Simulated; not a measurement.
PBE against FCI for [BeCl]+. Each level is taken at its own relaxed geometries (where no basis is named, 6-31G; correlated levels with the program's default frozen cores; DFT functionals carry a dispersion term only where D3 is named).

The structure compared is the lowest at FCI among those that both levels reach and that pass the checks made (modes over 15 cm⁻¹, clear bonding, no singlet with degenerate open orbitals and, where defined, T1 under 0.022 for singlets or 0.03 for open shells and <S²> within 0.1 of the pure value). Its geometry at FCI:

```xyz
2

Be    -0.4933    -0.5444    -0.5068
Cl     0.4933     0.5444     0.5068
```
Charge +1, spin multiplicity 1.

| quantity | HF | PBE | MP2 | FCI | PBE − FCI |
|---|---|---|---|---|---|
| triplet above singlet (kcal/mol) | - | 69.9 | 60.6 | 61.4 | +8.5 |
| mean Cl–Be bond of the singlet (Å) | 1.769 | 1.773 | 1.778 | 1.785 | -0.012 |
| highest mode of the singlet (cm⁻¹) | 960 | 932 | 940 | 920 | +12 |

A dash: that level gave no like point that passes the checks.

Energy differences are electronic, without zero-point terms. Open shells are unrestricted. Singlets are restricted at MP2, FCI. Singlets are unrestricted at PBE, HF. FCI started from a stationary point reached with frozen-core CCSD(T)/6-31G. The multiplicity alone is fixed; the levels may sit in different spatial states. 

Full CI is exact within this basis and frozen core, and small bases are far from the limit. Differences are taken before rounding.
Like structures have the same bonds, angles within 12° and torsions within 30°; open shells and d-metal species must also agree within 0.045 Å and 12 % in the top mode, and such a diatomic may not be both longer by over 0.015 Å and stiffer by over 3 % at one level, to screen out the grossest mismatches of electronic state.
MP2, FCI: Frozen core orbitals: 5, fewer than the noble-gas cores hold.
FCI: Full CI is exact only within this basis and frozen core, and gives the lowest state of the symmetry of its starting determinant.
Bonds are judged by distance (1.2 times the sum of covalent radii, 1.32 for bridging hydrogen, 1.5 where pieces are held stiffly; atoms across a flat four-ring of two O, N, S or halogen bridges, and doubly bridged s-block atoms, are not joined).
